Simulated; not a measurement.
All-electron atom: Ge I in [Ar] 3d9 4s2 4p2 5p1 (not the ground configuration). Calculated with a radial shooting solver on a logarithmic mesh with Libxc functionals: non-relativistic Kohn-Sham, OLYP, spin-polarised, spherical densities, point nucleus; open shells are filled with parallel spins first.

Local quantities along the radius. ELF = 1/(1 + alpha^2) is the electron localisation function; alpha = (tau - tau_W)/tau_unif compares the Pauli kinetic energy density with that of the uniform gas (summed over spins).

```
   r/bohr * ELF (the largest magnitude, 1, reaches the edge; | marks zero)
 0.002488 |                                                      *
 0.003399 |                                                      *
 0.004606 |                                                      *
 0.006293 |                                                      *
 0.008597 |                                                      *
  0.01174 |                                                      *
  0.01592 |                                                      *
  0.02174 |                                                      *
  0.02971 |                                                    *
  0.04026 |                                              *
    0.055 |                          *
  0.07514 |               *
   0.1018 |                         *
   0.1391 |                                         *
   0.1901 |                                         *
   0.2597 |                   *
   0.3519 |              *
   0.4808 |                                    *
   0.6568 |                                         *
   0.8901 |                             *
    1.216 |          *
    1.661 |                     *
    2.252 |                                          *
    3.076 |                                *
    4.202 | *
    5.741 |   *
     7.78 |                         *
    10.63 |                   *
    14.52 |    *
    19.68 *
```

On this mesh the ELF has minima near r = 0.075, 0.30, 1.2, 4.9 bohr, which separate the shells, and maxima near 0.16 (0.80), 0.66 (0.77), 2.3 (0.78), 7.8 (0.48).

Self-consistent cycle (total energy in hartree, residual of the potential): 1: -2075.729864, 2e+00; 2: -2076.037485, 2e+00; 3: -2076.211302, 1e-01; 4: -2076.212180, 3e-02; 5: -2076.212397, 7e-03; 6: -2076.212435, 4e-03; 7: -2076.212450, 3e-03; 8: -2076.212462, 4e-04; 9: -2076.212464, 3e-04; 10: -2076.212465, 1e-04; 11: -2076.212465, 5e-05; 12: -2076.212465, 5e-05; 13: -2076.212465, 2e-05; 14: -2076.212465, 7e-06; 15: -2076.212465, 1e-06; 16: -2076.212465, 8e-07; 17: -2076.212465, 2e-07; 18: -2076.212465, 9e-08; 19: -2076.212465, 3e-08; 20: -2076.212465, 1e-08; 21: -2076.212465, 6e-09; 22: -2076.212465, 3e-09.

Time and hardware: the calculation behind this took 0.36 s (wall time) on one thread of Intel Xeon Platinum 8259CL. The host was shared with other jobs, which can slow a run.
